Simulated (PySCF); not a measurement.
Job file and geometry (Å, from GFN2-xTB) of an NMR shielding run on SMILES C#C[P@H+](CCC)[B-](F)(F)F, C$_{5}$H$_{9}$BF$_{3}$P, GIAO PBE0/pcSseg-1 NMR shielding, non-relativistic, gas phase (PySCF 2.14.0, density-fitted response routines); density fitting, a coarse starting grid and PySCF grid level 2 are the driver's defaults:

```
$ OMP_NUM_THREADS=1 python probes_run.py task.json out

{"job": {"kind": "nmr", "xc": "PBE0", "basis": "pcSseg-1"}, "charge": 0, "multiplicity": 1}
C     -2.176810     2.202042     0.664389
C     -1.715784     1.092203     0.618115
P     -1.161474    -0.560578     0.447030
C      0.514425    -0.390371    -0.277686
C      1.448874     0.494827     0.544134
C      2.811891     0.623362    -0.124883
B     -2.306098    -1.841710    -0.852266
F     -3.539401    -1.957101    -0.339011
F     -2.227825    -1.141254    -2.005661
F     -1.575406    -2.977181    -0.845705
H     -2.554072     3.181282     0.728595
H     -0.865893    -0.850885     1.777379
H      0.922229    -1.401091    -0.381858
H      0.382567     0.013682    -1.286918
H      1.001567     1.485039     0.658392
H      1.572186     0.067808     1.542604
H      2.712976     1.071516    -1.110697
H      3.468114     1.250444     0.473348
H      3.278128    -0.352781    -0.236761
```

Q: Write the output of this run.

A: 
```
coarse grid: 16984 points
cycle   1  E = -860.8340449041  dE =  1.136e+00  |g| = 8.857e-01  |ddm| = 3.901e+00
cycle   2  E = -860.7390550550  dE =  9.499e-02  |g| = 1.210e+00  |ddm| = 1.691e+00
cycle   3  E = -860.9731494269  dE = -2.341e-01  |g| = 8.101e-02  |ddm| = 9.685e-01
cycle   4  E = -860.9734027254  dE = -2.533e-04  |g| = 7.352e-02  |ddm| = 1.066e-01
cycle   5  E = -860.9746512419  dE = -1.249e-03  |g| = 1.939e-02  |ddm| = 5.633e-02
cycle   6  E = -860.9747380121  dE = -8.677e-05  |g| = 4.399e-03  |ddm| = 1.777e-02
cycle   7  E = -860.9747421836  dE = -4.172e-06  |g| = 9.759e-04  |ddm| = 4.193e-03
final grid: 162336 points
cycle   8  E = -861.0474735906  dE = -7.052e-05  |g| = 8.944e-03  |ddm| = 3.600e-02
cycle   9  E = -861.0474644330  dE =  9.158e-06  |g| = 1.093e-02  |ddm| = 1.574e-02
cycle  10  E = -861.0474922283  dE = -2.780e-05  |g| = 8.839e-04  |ddm| = 9.125e-03
cycle  11  E = -861.0474923290  dE = -1.007e-07  |g| = 6.140e-04  |ddm| = 1.063e-03
cycle  12  E = -861.0474924156  dE = -8.662e-08  |g| = 1.687e-04  |ddm| = 4.868e-04
cycle  13  E = -861.0474924223  dE = -6.728e-09  |g| = 3.594e-05  |ddm| = 1.494e-04
cycle  14  E = -861.0474924226  dE = -2.933e-10  |g| = 6.612e-06  |ddm| = 4.047e-05
converged SCF energy = -861.0474924226

GIAO shielding tensors (ppm)
atom      isotropic    diamagn.    paramagn.     s11        s22        s33       span
  0 C       80.156     259.915    -179.759     -1.781      2.569    239.680    241.461
  1 C      112.112     271.316    -159.204     18.232     24.238    293.866    275.634
  2 P      407.261     969.843    -562.582    352.990    399.208    469.584    116.594
  3 C      161.046     257.757     -96.711    149.115    157.408    176.615     27.501
  4 C      160.146     249.520     -89.375    145.371    161.796    173.271     27.899
  5 C      168.950     245.317     -76.367    156.280    162.343    188.227     31.947
  6 B       99.875     186.270     -86.394     88.669    103.129    107.828     19.159
  7 F      305.942     462.851    -156.908    244.774    309.750    363.304    118.530
  8 F      302.375     470.417    -168.042    245.056    295.984    366.084    121.028
  9 F      306.540     468.593    -162.053    246.790    306.117    366.713    119.922
 10 H       29.280      34.047      -4.767     24.042     24.518     39.279     15.237
 11 H       27.094      30.339      -3.245     23.854     25.009     32.420      8.566
 12 H       30.013      33.957      -3.944     24.193     30.587     35.260     11.067
 13 H       29.864      34.610      -4.746     24.876     30.484     34.231      9.354
 14 H       29.631      33.481      -3.850     23.524     31.139     34.230     10.705
 15 H       30.413      32.407      -1.994     25.081     30.599     35.559     10.478
 16 H       30.649      29.526       1.123     26.299     28.999     36.649     10.350
 17 H       30.269      27.571       2.699     25.330     27.393     38.085     12.755
 18 H       30.598      28.911       1.687     26.222     28.822     36.749     10.527
```

Size and cost of the density-fitted run: 222 basis functions, 43 s wall time on 1 thread of an Arm Neoverse V1, shared host; peak memory 1 GiB.
